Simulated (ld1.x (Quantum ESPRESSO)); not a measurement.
PBEsol PAW dataset for Th, scalar-relativistic all-electron reference.

* Element: Th
* Generator: ld1.x (Quantum ESPRESSO) 7.5
* Type: PAW
* Functional: PBEsol
* Relativity: scalar-relativistic
* Frozen core: [Xe] 4f14 5d10
* Valence charge: 12
* Reference configuration: 5f0 6s2 6p6 6d2 7s2 7p0
* Partial waves: 6s (bound): rcut 2.05, rcutus 2.45 bohr; 7s (bound): rcut 2.05, rcutus 2.45 bohr; 6p (bound): rcut 2.65, rcutus 3.05 bohr; 7p (bound, empty): rcut 2.65, rcutus 3.05 bohr; 6d (bound): rcut 3.35, rcutus 3.60 bohr; 6d channel at 2 Ry: rcut 3.35, rcutus 3.60 bohr; 5f (bound, empty): rcut 1.55, rcutus 2.15 bohr; 5f channel at 0.05 Ry: rcut 1.55, rcutus 2.15 bohr
* Local potential: all-electron potential smoothed inside 2.05 bohr (lloc = -2)
* Core correction: a·sin(br)/r model core inside 1.75 bohr
* Augmentation charge: BESSEL, radius 1.15 bohr

(1) Does this generation succeed?

Results:

(1) No. ld1.x (Quantum ESPRESSO) 7.5 stopped with "new_paw_hamiltonian: negative rho": the spherical valence density built from the smooth waves and the augmentation charge turned negative at some radius.

Cost: the run behind this lasted 0.72 s of wall time on one thread (processor not recorded).
